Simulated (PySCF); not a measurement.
Input for PySCF:
```python
from pyscf import gto, scf, dft

mol = gto.Mole()
mol.atom = '''
    C     2.408754   -0.260642   -0.232010
    Se    1.019854    0.638840    0.781680
    Se   -1.020044   -0.605067   -0.807866
    C    -2.408093    0.142896    0.323305
    H     3.074048    0.489261   -0.651170
    H     1.945919   -0.844231   -1.024836
    H     2.959978   -0.910199    0.442715
    H    -3.080895    0.730943   -0.294921
    H    -1.945494    0.768615    1.083466
    H    -2.951076   -0.676192    0.787300
'''
mol.basis = '3-21g'
mol.charge = 0
mol.spin = 2
mol.verbose = 3
mol.build()

mf = dft.UKS(mol)
mf.xc = 'pbe0'
mf.disp = 'd3zero'
mf.kernel()
mf.analyze()
```

What is the computed dipole moment (PBE0-D3ZERO/3-21G in PySCF)?

0.14 D

What <S^2> does PBE0-D3ZERO/3-21G give?

2.005

Estimate the total energy that PBE0-D3ZERO/3-21G returns for this input.

-4859.042853 Ha

What HOMO energy does PBE0-D3ZERO/3-21G give?

-5.10 eV

Estimate the nuclear repulsion energy that PBE0-D3ZERO/3-21G returns for this input.

486.1268 Eh

Predict the number of basis functions from PBE0-D3ZERO/3-21G.

74

These values belong to triplet dimethyl diselenide (`mol.spin = 2`) with a stretched Se–Se bond, not to the molecule's closed-shell singlet ground state. The SCF solution isn't shown to be the lowest triplet.
